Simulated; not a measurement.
Q: Rg I, configuration [Rn] 5f14 6d10 7s1 (a chosen configuration; the ground configuration is not known). Method: Dirac Kohn-Sham, LDA (Slater exchange, Perdew-Wang correlation), spin-unpolarised, spherical densities, finite nucleus; Fermi nuclear charge, rms radius 6.05 fm (estimated from 0.836 A^(1/3) + 0.57 fm); computed with a radial shooting solver on a logarithmic mesh with Libxc functionals. Some entries of the table are withheld. Estimate them.

orbital,occ.,eigenvalue (Ry),<r^2> (bohr^2)
1s1/2,2,-13713.37,0.0001458
2s1/2,2,-2773.076,0.002073
2p1/2,2,(1),0.001337
2p3/2,4,(2),0.002485
3s1/2,2,(3),0.01368
3p1/2,2,-705.6143,0.01194
3p3/2,4,-523.2804,0.01791
3d3/2,4,-468.0077,0.01311
3d5/2,6,-436.4498,0.01463
4s1/2,2,-209.6730,0.06162
4p1/2,2,-192.6324,(4)
4p3/2,4,-140.8941,(5)
4d3/2,4,-114.1260,0.07978
4d5/2,6,-105.6820,0.08670
4f5/2,6,-70.49844,0.07450
4f7/2,8,-68.02395,0.07754
5s1/2,2,-53.44234,0.2390
5p1/2,2,-45.84066,0.2480
5p3/2,4,-31.08740,0.3462
5d3/2,4,-19.96229,0.3930
5d5/2,6,-17.86349,0.4284
6s1/2,2,-9.20293,1.015
6p1/2,2,(6),1.169
5f5/2,6,-4.82781,0.6106
5f7/2,8,-4.39875,0.6417
6p3/2,4,(7),1.799
7s1/2,1,-0.63708,7.529
6d3/2,4,(8),3.645
6d5/2,6,(9),4.503
7p1/2,0,-0.19047,14.15
7p3/2,0,-0.04818,33.47

A: 
(1) 2p1/2 eigenvalue (Ry): -2703.251
(2) 2p3/2 eigenvalue (Ry): -1947.130
(3) 3s1/2 eigenvalue (Ry): -740.3331
(4) 4p1/2 <r^2> (bohr^2): 0.05973
(5) 4p3/2 <r^2> (bohr^2): 0.08395
(6) 6p1/2 eigenvalue (Ry): -6.51336
(7) 6p3/2 eigenvalue (Ry): -3.56020
(8) 6d3/2 eigenvalue (Ry): -0.61981
(9) 6d5/2 eigenvalue (Ry): -0.41778

The run behind this took 0.32 s (wall time) on one thread (processor not recorded).
